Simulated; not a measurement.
A set of 12 reactions (group exchange), with CCSD(T)/CBS values in kJ/mol:

```
                                                                       reaction      ΔE
                `[CH3][GaH][Cl]` + `FCC(F)Cl` → `[CH3][GaH][CH2]F` + `FC(Cl)Cl`   212.8
                    `C[SiH2][AsH2]` + `CC[SiH3]` → `[SiH3]CC[AsH2]` + `C[SiH3]`    60.9
                          `O[SiH](Cl)[SiH2]F` + CH₄ → `C[SiH2][SiH](O)Cl` + H–F   119.6
                       `[BH2][GaH2]` + `CC(O)NC=O` → `BNC(C)O` + `O=[CH][GaH2]`  -101.7
            `C=C[SiH](Cl)Cl` + `CO[SiH](O)F` → `O[SiH](F)[SiH](Cl)Cl` + `C=COC`   189.7
                         `[CH3][GeH3]` + `COCC=O` → `[CH3][GeH2][CH]=O` + `COC`    11.5
                         `F[CH2][SnH2][SH]` + SiH₄ → `F[CH2][SnH2][SiH3]` + H₂S    35.6
                      `[CH3][GeH3]` + `NCO[SiH2]Cl` → `Cl[SiH2][GeH3]` + `COCN`   165.1
                           `C[SiH2]CF` + `C[SiH2]F` → `C[SiH2][SiH](C)F` + `CF`    -9.2
                              `N[Si](N)(N)Cl` + `C=C` → `C=C[Si](N)(N)Cl` + NH₃    53.0
                     `CO[CH2][AlH][OH]` + `C=CF` → `[OH][AlH]/[CH]=C/F` + `COC`   -48.7
`C[NH][GeH2][OH]` + `C[CH2][Cd][CH3]` → `[CH3][Cd][CH](C)C` + `[NH2][GeH2][OH]`   -26.7
```

Isolated molecules relaxed with PBE0-D4/def2-TZVP; ΔE leaves out vibrations. CBS: MP2 limit from def2 TZ/QZ plus the TZ coupled-cluster correction, frozen cores. This one scheme is used for every species. Functionals use def2-TZVPP. B3LYP here is the variant with VWN-RPA as its local correlation; programs differ in this. Elements past krypton have def2 core potentials. For As, Cd, Ga, Ge, Sn outer-core shells are correlated without core-valence functions, which leaves a few kJ/mol of doubt a bond. Scalar relativity is left out up to krypton. Each species was taken in one conformer, which may not be the lowest.

Question: Give the mean, mean absolute and largest difference (level minus CCSD(T)/CBS, kJ/mol) for: PBE-D4, r2SCAN-D4, PBE0-D4, B3LYP-D4, ωB97X-V, B2PLYP, B3LYP, HF/def2-TZVPP, MP2/def2-TZVPP, SCS-MP2/def2-TZVPP, CCSD(T)/def2-TZVPP, SCS-MP2/def2-QZVPP, HF/CBS(def2), MP2/CBS(def2). (An estimate is asked.)

Answer: the program gave:
```csv
level,mean,mean absolute,largest
PBE-D4,-7.5,11.4,-41.8
r2SCAN-D4,-0.1,4.5,-17.2
PBE0-D4,-3.5,7.8,-26.6
B3LYP-D4,-0.7,4.4,-15.3
ωB97X-V,0.5,4.1,-13.9
B2PLYP,1.7,3.0,11.5
B3LYP,1.0,5.5,15.8
HF/def2-TZVPP,11.7,13.7,33.0
MP2/def2-TZVPP,1.1,4.0,10.9
SCS-MP2/def2-TZVPP,2.0,4.7,8.3
CCSD(T)/def2-TZVPP,-0.5,1.2,-3.9
SCS-MP2/def2-QZVPP,2.5,4.7,9.5
HF/CBS(def2),12.2,14.2,32.1
MP2/CBS(def2),1.6,3.4,11.5
```

The largest T1 diagnostic in the set is 0.017, for `O=[CH][GaH2]` (customary mark 0.02).

CCSD(T)/CBS is a level of theory with its own doubt, and the functionals carry their triple-zeta basis error, so these figures describe this set and don't rank the functionals.

Wall times of runs on species here (2 to 15 atoms): PBE-D4/def2-TZVPP single point (46 runs), 0.2 to 3.5 s each on 2 to 4 threads, plus one NVIDIA H100 GPU for 2 of the runs; r2SCAN-D4/def2-TZVPP single point (46 runs), 0.45 to 7 s each on 2 to 4 threads, plus one NVIDIA H100 GPU for 2 of the runs; MP2/def2-QZVPP single point (37 runs), 4.7 to 37 s each on 2 to 4 threads, plus one NVIDIA H100 GPU for 2 of the runs; PBE0-D4/def2-TZVP vibrational analysis (36 runs), 1.2 s to 3.2 min each on 2 to 4 threads, plus one NVIDIA H100 GPU for one of the runs. They ran on various AMD EPYC, Arm Neoverse and Intel Xeon processors (where recorded). Some hosts and some GPUs were shared with other jobs. The program was a development build.
